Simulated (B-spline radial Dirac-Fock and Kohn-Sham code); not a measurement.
Magnetic form factor of the 4d shell of U⁵³⁺

System: uranium as U⁵³⁺, [Kr] 4d3.

The run's input, task.json:

```json
{"items": [{
  "Z": 92,
  "q": 53,
  "cfg": [[1, 0, 2], [2, 0, 2], [2, 1, 6], [3, 0, 2], [3, 1, 6], [3, 2, 10], [4, 0, 2], [4, 1, 6], [4, 2, 3]],
  "A": 238,
  "rrms": 5.8571,
  "do": ["scatter"],
  "s": [0.0, 0.08, 0.1, 0.11, 0.14, 0.16, 0.2, 0.23, 0.28, 0.34, 0.4, 0.48, 0.58, 0.69, 0.83, 0.99, 1.18, 1.41, 1.69, 2.03, 2.42, 2.9, 3.47],
  "pz": [0, 0.1, 0.2, 0.3, 0.4, 0.5, 0.6, 0.8, 1.0, 1.2, 1.4, 1.6, 1.8, 2.0, 2.5, 3.0, 4.0, 5.0, 7.0, 10.0, 15.0, 20.0, 30.0, 40.0, 60.0, 100.0],
  "hv_scatter": [2000, 5000, 10000, 17479.3, 30000, 200000, 500000, 1000000]
}]}
```

Command: `python xray_run.py task.json out`

Calculated with a radial atomic solver, using Dirac-Fock densities. ⟨j_K⟩ is the integral of the 4d radial density with the spherical Bessel function j_K(4πsr), s = sin θ/λ.

| s (Å⁻¹) | ⟨j0⟩ | ⟨j2⟩ | ⟨j4⟩ |
| --- | --- | --- | --- |
| 0 | 1.0000 | 0.0000 | 0.0000 |
| 0.08 | 0.9949 | 0.0020 | 0.0000 |
| 0.1 | 0.9921 | 0.0032 | 0.0000 |
| 0.11 | 0.9905 | 0.0038 | 0.0000 |
| 0.14 | 0.9846 | 0.0062 | 0.0000 |
| 0.16 | 0.9799 | 0.0080 | 0.0000 |
| 0.2 | 0.9688 | 0.0124 | 0.0001 |
| 0.23 | 0.9589 | 0.0163 | 0.0001 |
| 0.28 | 0.9396 | 0.0239 | 0.0002 |
| 0.34 | 0.9120 | 0.0346 | 0.0004 |
| 0.4 | 0.8800 | 0.0468 | 0.0008 |
| 0.48 | 0.8314 | 0.0651 | 0.0017 |
| 0.58 | 0.7624 | 0.0903 | 0.0034 |
| 0.69 | 0.6791 | 0.1193 | 0.0065 |
| 0.83 | 0.5671 | 0.1554 | 0.0125 |
| 0.99 | 0.4391 | 0.1915 | 0.0225 |
| 1.18 | 0.2992 | 0.2221 | 0.0386 |
| 1.41 | 0.1616 | 0.2362 | 0.0623 |

Radial moments of the shell: ⟨r²⟩ = 0.1075, ⟨r⁴⟩ = 0.01681, ⟨r⁶⟩ = 0.003432 in powers of bohr.
